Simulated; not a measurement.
The gradient vanishes at this geometry of GeCl(CH3).

```xyz
6

Ge     0.9442     0.0000    -1.2080
Cl     2.4843     0.0000     0.3923
C     -0.6413     0.0000     0.0184
H     -1.5853     0.0000    -0.5444
H     -0.6010    -0.8863     0.6709
H     -0.6010     0.8863     0.6709
```
Charge 0, spin multiplicity 1.

Q: Minimum or saddle, according to PBE-D3(BJ)/def2-TZVP, restricted as run?

A: Minimum. Vibrational wavenumbers (cm⁻¹): 79, 186, 370, 529, 553, 716 (the lowest ones). The finite-difference Hessian keeps the D3 coordination weights fixed.
